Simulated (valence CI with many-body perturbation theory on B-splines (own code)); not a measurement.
Ds60+: fill in the table

Level of theory: valence CI with perturbative core correlation (CI+MBPT): four valence electrons over a frozen Dirac-Fock core [Kr] 4d10, radial functions for each j: 8 s, 8 p, 9 d, 9 f, 6 g, 3 h, 2 i, with the one-electron correlation potential Σ1, the two-electron term Σ2, the three-electron term Σ3, Breit, model QED; selected CI, second order for the rest, scaled by the run's own slope (own B-spline code, finite nucleus).

No measured spectrum was set against this ion. As an estimate, large intervals hold to a few tenths of a per cent, small ones and those within an open d or f shell to about a per cent. Only levels of the ground parity were solved; by the run's estimate the other parity begins above the list, which can be wrong where configurations are misplaced. The start configuration was taken from a lighter ion of the sequence.

```tsv
Level	E (eV)
(4f5/2^4) J=4	0.000
(4f5/2^4) J=2	?
(4f5/2^4) J=0	?
(4f5/2^3 4f7/2) J=5 [a]	35.056
(4f5/2^3 4f7/2) J=4 [a]	39.008
(4f5/2^3 4f7/2) J=1 [a]	40.940
(4f5/2^3 4f7/2) J=6 [a]	?
(4f5/2^3 4f7/2) J=7	42.495
(4f5/2^3 4f7/2) J=3 [a]	?
(4f5/2^3 4f7/2) J=8	?
(4f5/2^3 4f7/2) J=2 [a]	43.398
(4f5/2^3 4f7/2) J=3 [b]	44.412
(4f5/2^3 4f7/2) J=2 [b]	46.306
(4f5/2^3 4f7/2) J=5 [b]	48.983
(4f5/2^3 4f7/2) J=4 [b]	?
(4f5/2^3 4f7/2) J=1 [b]	56.843
(4f5/2^3 4f7/2) J=6 [b]	60.501
(4f5/2^3 4f7/2) J=4 [c]	60.553
(4f5/2^3 4f7/2) J=5 [c]	64.768
(4f5/2^3 4f7/2) J=3 [c]	64.783
```

Levels are named by their leading jj configuration (3d3/2^4 stands for four electrons in 3d with j = 3/2), which in mixed levels can hold well under half, so a name can repeat and another be missing. Letters in brackets count levels of one name in rising energy.

Q: The levels stand in rising order. What does the calculation give for the missing energies?

A: (4f5/2^4) J=2 7.119; (4f5/2^4) J=0 23.149; (4f5/2^3 4f7/2) J=6 [a] 41.693; (4f5/2^3 4f7/2) J=3 [a] 42.866; (4f5/2^3 4f7/2) J=8 43.033; (4f5/2^3 4f7/2) J=4 [b] 53.325.

Time and hardware: the run behind this took 3.5 min of wall time on one thread of Intel Xeon at 2.3 GHz. The host was shared with other jobs, which can slow a run.
